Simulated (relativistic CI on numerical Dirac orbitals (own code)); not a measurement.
**Slater and spin-orbit integrals, Fl XLIV**

These numbers are calculated, not measured: Dirac-Coulomb-Breit CI, KLI orbitals optimised for each configuration, model QED, unscaled Slater integrals (own radial code, finite nucleus).

Slater integrals F^k, G^k are unscaled and averaged over j, outside the closed core [Kr] 4d10 4f14; ζ comes from projecting the Hamiltonian with its Breit term on Σ l·s of the shell.

- 5s2.5p6.5d3: F^2(5d,5d) = 205470, F^4(5d,5d) = 142590, ζ(5d) = 146490 cm⁻¹; <r>(5d) = 0.5007, <r^2>(5d) = 0.2825 (bohr units).
- 5s2.5p6.5d2.5f: F^2(5d,5d) = 205440, F^4(5d,5d) = 142560, ζ(5d) = 146690, F^2(5d,5f) = 199050, F^4(5d,5f) = 136760, G^1(5d,5f) = 243330, G^3(5d,5f) = 158170, G^5(5d,5f) = 116580, ζ(5f) = 28169 cm⁻¹; <r>(5d) = 0.5008, <r^2>(5d) = 0.2825, <r>(5f) = 0.5181, <r^2>(5f) = 0.3046 (bohr units).
- 5s2.5p5.5d4: ζ(5p) = 1.5406e+06, F^2(5d,5d) = 205540, F^4(5d,5d) = 142640, F^2(5p,5d) = 210770, G^1(5p,5d) = 256070, G^3(5p,5d) = 164340, ζ(5d) = 147000 cm⁻¹; <r>(5p) = 0.4621, <r^2>(5p) = 0.2402, <r>(5d) = 0.5005, <r^2>(5d) = 0.2822 (bohr units).

Task: Give the Racah parameters of the d shell in 5s2.5p6.5d3.

Result: B = F²/49 − 5F⁴/441 = 2577 cm⁻¹ and C = 35F⁴/441 = 11316 cm⁻¹.

Averages of the first 10 configurations, taken without configuration mixing, which lowers the lowest level and can move excited configurations by several eV; other configurations of the list can lie among them:

```json
{"Configuration": "5s2.5p6.5d3", "Parity": "even", "States": "120", "Average energy above the lowest level (eV)": "84.1"}
{"Configuration": "5s2.5p6.5d2.5f", "Parity": "odd", "States": "630", "Average energy above the lowest level (eV)": "331.9"}
{"Configuration": "5s2.5p5.5d4", "Parity": "odd", "States": "1260", "Average energy above the lowest level (eV)": "387.1"}
{"Configuration": "5s2.5p6.5d2.5g", "Parity": "even", "States": "810", "Average energy above the lowest level (eV)": "557.5"}
{"Configuration": "5s2.5p6.5d2.6s", "Parity": "even", "States": "90", "Average energy above the lowest level (eV)": "406.6"}
{"Configuration": "5s.5p6.5d4", "Parity": "even", "States": "420", "Average energy above the lowest level (eV)": "704.2"}
{"Configuration": "5s2.5p6.5d.5f.6s", "Parity": "odd", "States": "280", "Average energy above the lowest level (eV)": "655.7"}
{"Configuration": "5s2.5p6.5d2.6p", "Parity": "odd", "States": "270", "Average energy above the lowest level (eV)": "550.6"}
{"Configuration": "5s.5p6.5d3.5f", "Parity": "odd", "States": "3360", "Average energy above the lowest level (eV)": "950.6"}
{"Configuration": "5s2.5p6.5d.5f.5g", "Parity": "odd", "States": "2520", "Average energy above the lowest level (eV)": "805.8"}
```

Run time: the run behind this needed 3.1 s on one thread of Intel Xeon Platinum 8488C (Sapphire Rapids). The host was shared with other jobs.
